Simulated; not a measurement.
## Energy profile

The step: CH₆Si ([CH3][SiH3]) + CH₄O ([CH3][OH]) → C₂H₈OSi (CO[SiH2]C) + H₂; bonds formed: Si1–O7, H2–H6; bonds broken: Si1–H2, H6–O7 (atoms numbered as in the saddle structure below).

Si1  (-0.555, 0.043, -0.489)
H2  (-0.412, 1.630, 0.288)
H3  (-0.153, -1.366, -0.868)
H4  (-0.473, 0.737, -1.805)
C5  (-2.259, -0.205, 0.241)
H6  (0.593, 1.141, 0.638)
O7  (0.970, 0.107, 0.579)
C8  (2.276, -0.248, 0.135)
H9  (-2.160, -0.559, 1.271)
H10  (-2.829, 0.725, 0.259)
H11  (-2.807, -0.967, -0.320)
H12  (2.673, 0.514, -0.539)
H13  (2.927, -0.352, 1.003)
H14  (2.208, -1.200, -0.392)
(Å)

Electronic energies by CCSD(T) at an estimated basis limit (MP2 extrapolated from triple and quadruple zeta, plus CCSD(T) − MP2 in triple zeta), on PBE0-D4/def2-TZVP structures; C$_{2}$H$_{10}$OSi, singlet; no counterpoise correction. Basis: def2-TZVPP and def2-QZVPP; cores frozen in the correlated methods. Extrapolation: Hartree–Fock as exp(−7.88 √X), correlation as X^−2.97.

Task: Give the profile in kJ/mol, counted from the separated reactants. (An estimate is asked for; the value comes from the calculation.)

Result: Computed:
| point | kJ/mol |
| --- | --- |
| separated: CH$_{6}$Si (linked as [CH3][SiH3]; Si1, H2, H3, H4, C5, H9, H10, H11; singlet) + CH$_{4}$O (linked as [CH3][OH]; H6, O7, C8, H12, H13, H14; singlet) | 0.0 |
| start structure | -11.5 |
| saddle | 145.8 |
| end structure | -79.6 |
| separated: C$_{2}$H$_{8}$OSi (linked as [CH3][O][SiH2][CH3]; Si1, H3, H4, C5, O7, C8, H9, H10, H11, H12, H13, H14; singlet) + H$_{2}$ (H2, H6; singlet) | -76.0 |

T1 diagnostic: at most 0.012.

For scale, one of the runs: CCSD(T)/def2-TZVPP, 275 basis functions, launched by `dft run in.yaml --threads 8 --pin off --events-out ev --progress --plain --max-ram 19148MiB`. Time: 32 s of wall clock on 8 CPU threads of an AMD EPYC 9R45; the host was shared. Peak host memory: 7.5 GiB.
